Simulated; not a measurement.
The first iterations of a band of C2H5FSSi (10 atoms, charge 0, multiplicity 1).

Theory: RKS PBE0/6-31G.

```json
{
 "movable images": "7",
 "climbing image": "yes",
 "spring": "5.0 eV/Å²",
 "optimiser": "quadratic models (default)",
 "start path": "through a guess of the saddle point",
 "force threshold": "0.03 eV/Å",
 "iteration limit": "39",
 "end points": "relaxed"
}
```

Image 0:

```xyz
10
Properties=species:S:1:pos:R:3
F -1.911 -0.083 0.015
C -0.533 0.093 -0.233
Si 0.508 -1.290 0.587
C -0.118 1.499 -0.379
S -0.120 0.557 -2.034
H 0.170 -1.344 2.049
H 1.955 -0.944 0.400
H 0.170 -2.591 -0.069
H -0.901 2.246 -0.302
H 0.863 1.805 -0.031
```

Image 8:

```xyz
10
Properties=species:S:1:pos:R:3
F -1.944 0.058 0.984
C -0.741 0.087 0.266
Si 0.390 -1.412 0.641
C -0.558 1.121 -0.557
S 0.872 1.187 -1.680
H -0.064 -1.965 1.957
H 1.818 -0.970 0.719
H 0.238 -2.458 -0.425
H -1.300 1.906 -0.649
H 1.374 2.395 -1.253
```

| iteration | highest image above the first end (eV) | largest band force component (eV/Å) |
| --- | --- | --- |
| 1 | 6.312 | 11.181 |
| 2 | 5.437 | 6.089 |
| 3 | 4.053 | 3.339 |
| 4 | 4.018 | 2.459 |
| 5 | 3.791 | 1.113 |

Question: Does the band converge within its limit, and where does its top end?

Answer: It converged. It ended after 16 iterations with the highest image 3.647 eV above the first end. Neighbouring images differ by up to 2.0 eV, so the band resolves the path poorly. A vibrational analysis at the climbing image gives one clearly imaginary mode, 829i cm⁻¹: a first-order saddle point. The orbitals stay closed-shell, which can raise the energy where a bond breaks towards radicals; this wasn't checked here. Limits of this set-up: no polarisation functions.

The run took 6.8 min on 1 CPU thread of a shared host.
